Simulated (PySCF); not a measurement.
## Polarisability and C₆ of Mt⁶⁷⁺ (meitnerium, charge +67)

[Kr] 4d6, high-spin 5D determinant. Computed with PySCF 2.14 in an even-tempered Gaussian basis (17 s from 12 bohr⁻², ratio 2.5; 14 p from 15 bohr⁻², ratio 2.5; 8 d from 15 bohr⁻², ratio 2.5; 4 f from 67 bohr⁻², ratio 2.7; 3 g from 100 bohr⁻², ratio 2.7), with scalar relativity by spin-free X2C-1e. Coupled (time-dependent) response in atomic units; α is the mean over directions.

| method | mean α (bohr³) | α xx, yy, zz | C₆ (like pair) | S(−4) |
| --- | --- | --- | --- | --- |
| UHF | 0.004235 | 0.003981, 0.003981, 0.004743 | 0.0005106 | 5.289e-06 |

S(−4) is the Cauchy moment in α(ω) = α(0) + S(−4) ω² + …

Spin-orbit coupling is absent.

α(iu) at UHF:

| u (hartree) | α(iu) (bohr³) |
| --- | --- |
| 0 | 0.004235 |
| 4.00 | 0.004153 |
| 8.00 | 0.003931 |
| 16.0 | 0.003294 |
| 24.0 | 0.002685 |
| 32.0 | 0.002210 |
| 40.0 | 0.001858 |
| 60.0 | 0.001308 |
| 80.0 | 0.001001 |
| 120 | 0.0006721 |
| 200 | 0.0003895 |

A single London oscillator, α(iu) = α/(1 + u²/ω²), gives C₆ = (3/4) ω α². Matching the computed C₆ needs ω = 4 × 0.0005106 / (3 × 0.004235²) = 38.0 hartree.

For an ion, C₆ is the dispersion term alone; charge-induced terms of lower order in 1/R come first.

The components differ because the open shell of this determinant is not spherical; for a pure term their mean is the scalar polarisability.

Spin-orbit coupling is strong in this species (close to jj coupling), so the high-spin LS determinant is a model state, not a physical level.
